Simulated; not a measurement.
`FC1(F)C[SiH2]1`. Charge 0, multiplicity 1. All single points use the PBE0-D4/def2-TZVP geometry.

```xyz
9

F    -1.657   -0.815   -0.818
C    -0.727    0.123   -0.534
F    -0.963    1.213   -1.295
C     0.704   -0.365   -0.527
Si    0.092    0.238    1.143
H     0.827   -1.432   -0.689
H     1.403    0.250   -1.086
H     0.557    1.552    1.630
H    -0.235   -0.764    2.176
```

(1) What is the dipole moment at PBE/def2-TZVPP? (Estimate.)

(2) And with r2SCAN, B3LYP, ωB97M-V? (Best estimate.)

(3) Give the Mulliken charges with PBE, ωB97M-V, r2SCAN in def2-TZVPP. (An estimate is asked.)

Answers

(1) Computed: 2.19 D, with components (1.73, -0.28, 1.31) D in this frame, pointing from negative to positive charge.

(2) The program gave: r2SCAN 2.32 D, B3LYP 2.50 D, ωB97M-V 2.53 D.

(3) Computed: 
| atom | PBE | ωB97M-V | r2SCAN |
| --- | --- | --- | --- |
| F1 | -0.16 | -0.19 | -0.20 |
| C2 | 0.28 | 0.28 | 0.31 |
| F3 | -0.16 | -0.19 | -0.20 |
| C4 | -0.23 | -0.33 | -0.25 |
| Si5 | 0.15 | 0.19 | 0.27 |
| H6 | 0.10 | 0.12 | 0.09 |
| H7 | 0.10 | 0.12 | 0.09 |
| H8 | -0.04 | 0.00 | -0.05 |
| H9 | -0.04 | 0.00 | -0.05 |

B3LYP here is the variant with VWN-RPA as its local correlation; programs differ in this.

Wall-clock times of runs on this molecule (9 atoms): PBE0-D4/def2-TZVPP single point, 4.2 s; B97M-V/def2-TZVPP single point, 14 s; wB97M-V/def2-TZVPP single point, 16 s; PBE0-D4/def2-TZVP relaxation, 39 s; PBE0-D4/def2-TZVP vibrational analysis, 3.2 min. They ran on 2 threads of Arm Neoverse V2. The hosts were shared, and the program was a development build.
